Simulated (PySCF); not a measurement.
**Static response to an electric field**

Species: Mo(NMe3)(CO)5, C8H9MoNO5 (singlet state).
Cartesian coordinates in Å at the PBE0-D3(BJ)/def2-SVP level; atoms count from 1:
```
atom  x, y, z in Å
Mo1   -0.0138    0.0023   -1.3450
N2    -0.0069    0.0031    1.0483
C3     0.3070    1.3417    1.5581
C4    -1.3186   -0.4052    1.5622
C5     1.0035   -0.9360    1.5479
H6     0.3445    1.3435    2.6646
H7    -0.4590    2.0563    1.2318
H8     1.2805    1.6705    1.1704
H9    -2.0853    0.3120    1.2431
H10   -1.5815   -1.3968    1.1708
H11   -1.3124   -0.4476    2.6684
H12    0.7864   -1.9508    1.1914
H13    1.9993   -0.6475    1.1885
H14    1.0157   -0.9449    2.6547
C15    0.0212   -0.0388   -3.3146
O16    0.0443   -0.0657   -4.4657
C17    2.0245    0.0812   -1.3807
O18    3.1670    0.1339   -1.4620
C19   -2.0498   -0.0427   -1.4648
O20   -3.1879   -0.0585   -1.6008
C21   -0.0847    2.0364   -1.4747
O22   -0.1308    3.1729   -1.6175
C23    0.0306   -2.0378   -1.3703
O24    0.0485   -3.1819   -1.4438
```

Level: CAM-B3LYP/def2-SVPD (PySCF), static field, nuclei fixed, core orbitals frozen in the response. The polarisability tensor in these axes (au):

```
x   173.16   0.17   1.16
y     0.17 173.17  -1.25
z     1.16  -1.25 158.75
```

Diagonalise the tensor; give its mean and Δα, where Δα² is half the sum of the squared differences of the eigenvalues.

Principal values 158.55, 173.20 and 173.33 au; mean 168.36 au = 24.95 Å³ = 27.76 × 10⁻⁴⁰ C²·m²/J; Δα = 14.71 au (9 % of the mean).

What is the dipole moment, and where does it point?

(-0.01, 0.02, 6.29) D, 6.29 D in size, pointing from the negative to the positive side. Measured along this direction, the outermost atoms are O16 at the negative end and H11, H6 and H14 at the positive end.

Molar refractivity from α?

Lorentz–Lorenz: R = (4π/3)N_A α = 2.5225 cm³/(mol·Å³) × 24.95 Å³ = 62.9 cm³/mol, in the limit of long wavelengths.

Find the Langevin capture rate constant for NO+ (29.998 u) meeting this molecule (296.953 u), k = 2.342 × 10⁻⁹ cm³/s × √(α in Å³ / reduced mass in u).

The reduced mass is 27.25 u, so k = 2.24 × 10⁻⁹ cm³/s. The formula leaves out the permanent dipole, which adds to the capture rate.

Refractivity n − 1 of an ideal gas of it at 273.15 K and 1 atm, from the electronic α?

N = p/kT = 2.6868 × 10¹⁹ cm⁻³, so n − 1 = 2π × N × 24.95 × 10⁻²⁴ cm³ = 4212 × 10⁻⁶ at long wavelengths.

Geometry: PBE0-D3(BJ)/def2-SVP; no solvent, vibrations or thermal averaging. Atoms past krypton carry effective core potentials; spin–orbit coupling is left out.

Timing: the TDDFT CAM-B3LYP/def2-SVPD run behind this (24 atoms in its input) needed 3.1 min (wall time) on 2 threads of AMD EPYC 7R43, with a peak memory of 4 GiB. The host was shared, so the time is rough.
